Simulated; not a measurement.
Geometry optimisation of C₃H₈Ge (`C/C=[CH]/[GeH3]`).

```yaml
crystal:
  periodic: [false, false, false]
  atoms:
    - {symbol: C, position_ang: [-1.840864, 0.756423, 0.761728]}
    - {symbol: C, position_ang: [-0.516457, 0.552905, 0.088255]}
    - {symbol: C, position_ang: [0.212399, -0.583288, 0.107350]}
    - {symbol: Ge, position_ang: [1.926848, -0.771259, -0.793135]}
    - {symbol: H, position_ang: [-2.624552, 1.032900, 0.023039]}
    - {symbol: H, position_ang: [-1.793154, 1.597808, 1.487029]}
    - {symbol: H, position_ang: [-2.176949, -0.150491, 1.302679]}
    - {symbol: H, position_ang: [-0.127551, 1.426023, -0.472050]}
    - {symbol: H, position_ang: [-0.183350, -1.457201, 0.659148]}
    - {symbol: H, position_ang: [3.055238, -1.110793, 0.222267]}
    - {symbol: H, position_ang: [2.263887, 0.567002, -1.505890]}
    - {symbol: H, position_ang: [1.881606, -1.915329, -1.846320]}
basis:
  gaussian: {orbitals: def2-TZVP}
hamiltonian: {xc: pbe0, dispersion: d4}
relax: {f_tol: 0.005, max_steps: 150}
```

```sh
$ dft run in.yaml --threads 4 --pin off --events-out ev --progress --plain --max-ram 10444MiB
```

Output, abridged:

```
Functional definition: PBE0
mean field -59748.86706859 eV, -2195.7303655340 hartree, gradient 1.5e-5 eV, S^2 0.000000; 0 other end points of the search recorded, 0 dependent functions left out
relax step   1: F+E_penalty+E_count = -59749.04775447 eV  Δ(F+E_penalty+E_count) = +0.000e0 eV  max|allowed force component| = 6.244e-1 eV/Å  Δτ_max = 0.0000 Å  (28 SCF iters, accepted)
mean field -59748.90946960 eV, -2195.7319237424 hartree, gradient 8.9e-6 eV, S^2 0.000000; 0 other end points of the search recorded, 0 dependent functions left out
relax step   2: F+E_penalty+E_count = -59749.09129324 eV  Δ(F+E_penalty+E_count) = -4.354e-2 eV  max|allowed force component| = 1.459e-1 eV/Å  Δτ_max = 0.0314 Å  (32 SCF iters, accepted)
mean field -59748.90933417 eV, -2195.7319187656 hartree, gradient 8.8e-6 eV, S^2 0.000000; 0 other end points of the search recorded, 0 dependent functions left out
relax step   3: F+E_penalty+E_count = -59749.09146063 eV  Δ(F+E_penalty+E_count) = -1.674e-4 eV  max|allowed force component| = 9.946e-2 eV/Å  Δτ_max = 0.0371 Å  (31 SCF iters, accepted)
mean field -59748.91240701 eV, -2195.7320316903 hartree, gradient 8.8e-6 eV, S^2 0.000000; 0 other end points of the search recorded, 0 dependent functions left out
relax step   4: F+E_penalty+E_count = -59749.09447101 eV  Δ(F+E_penalty+E_count) = -3.010e-3 eV  max|allowed force component| = 2.962e-2 eV/Å  Δτ_max = 0.0265 Å  (31 SCF iters, accepted)
mean field -59748.91236186 eV, -2195.7320300310 hartree, gradient 8.8e-6 eV, S^2 0.000000; 0 other end points of the search recorded, 0 dependent functions left out
relax step   5: F+E_penalty+E_count = -59749.09442148 eV  Δ(F+E_penalty+E_count) = +4.953e-5 eV  max|allowed force component| = 5.850e-2 eV/Å  Δτ_max = 0.0028 Å  (32 SCF iters, rejected (line search))
mean field -59748.91243892 eV, -2195.7320328629 hartree, gradient 8.8e-6 eV, S^2 0.000000; 0 other end points of the search recorded, 0 dependent functions left out
relax step   6: F+E_penalty+E_count = -59749.09449521 eV  Δ(F+E_penalty+E_count) = -2.420e-5 eV  max|allowed force component| = 6.397e-3 eV/Å  Δτ_max = 0.0014 Å  (32 SCF iters, accepted)
mean field -59748.91244399 eV, -2195.7320330492 hartree, gradient 8.8e-6 eV, S^2 0.000000; 0 other end points of the search recorded, 0 dependent functions left out
relax step   7: F+E_penalty+E_count = -59749.09449766 eV  Δ(F+E_penalty+E_count) = -2.445e-6 eV  max|allowed force component| = 1.176e-3 eV/Å  Δτ_max = 0.0020 Å  (32 SCF iters, accepted)
mean field -59748.91244399 eV, -2195.7320330492 hartree, gradient 8.8e-6 eV, S^2 0.000000; 1 other end points of the search recorded, 0 dependent functions left out
Total energy: -59749.09453207 eV, -2195.7387246627 hartree
Atom 0 at    -1.824700     0.748698     0.753645 Å, force     0.000853     0.000159    -0.000272 eV/Å
Atom 1 at    -0.508755     0.547309     0.083525 Å, force     0.000113     0.000094     0.000630 eV/Å
Atom 2 at     0.205129    -0.574879     0.109752 Å, force    -0.001176     0.000484    -0.001109 eV/Å
Atom 3 at     1.907381    -0.763236    -0.785816 Å, force     0.000485     0.000310     0.000734 eV/Å
Atom 4 at    -2.595620     1.017375     0.024302 Å, force     0.000112    -0.000113    -0.000394 eV/Å
Atom 5 at    -1.773685     1.573923     1.471167 Å, force     0.000298     0.000223     0.000273 eV/Å
Atom 6 at    -2.147354    -0.149723     1.282512 Å, force    -0.000296    -0.000492     0.000408 eV/Å
Atom 7 at    -0.124477     1.407272    -0.465541 Å, force    -0.000620    -0.000188    -0.000406 eV/Å
Atom 8 at    -0.187656    -1.428163     0.661214 Å, force     0.000147    -0.000162     0.000043 eV/Å
Atom 9 at     3.024376    -1.102310     0.218939 Å, force     0.000419    -0.000217    -0.000015 eV/Å
Atom 10 at     2.243495     0.562967    -1.489748 Å, force    -0.000099    -0.000092     0.000142 eV/Å
Atom 11 at     1.858967    -1.894532    -1.829851 Å, force    -0.000238    -0.000006    -0.000034 eV/Å
Dipole moment:    -0.215412     0.088225     0.088377 e Å
```

It took 27 s on 4 threads of an Arm Neoverse V1 on a shared host, with 0.48 GiB of host memory at the peak.
